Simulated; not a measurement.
Trial structure: YF3 (intended: SMILES [F][Y]([F])[F]), bond Y1-F2 stretched by 1.4 A.

```xyz
4

Y      0.4098    -0.1272    -0.7343
F     -2.3469    -1.1286     0.7346
F      0.2437     1.7474    -0.6014
F      1.6933    -0.4917     0.6012
```
Charge 0, spin multiplicity 1.

Question: Does this structure survive relaxation with PBE0/def2-TZVP with def2 ECPs, restricted, and what comes out?

Answer: After 10 energy evaluations the energy has fallen by 387.9 kJ/mol and the intended bonds are there. Against the start: Newly counted as bonds: Y1–F2 (3.28 → 2.00 Å). The end point (D3h): minimum.

Final geometry:
```xyz
4

Y      0.0002     0.0008     0.0012
F     -1.7267    -0.9526     0.3102
F      0.0055     1.7990    -0.8664
F      1.7208    -0.8473     0.5550
```

Bonds are judged by distance (1.2 times the sum of covalent radii, 1.32 for bridging hydrogen, 1.5 where pieces are held stiffly; atoms across a flat four-ring of two O, N, S or halogen bridges, and doubly bridged s-block atoms, are not joined).

The first relaxation and Hessian took around 100 core-seconds (rough).
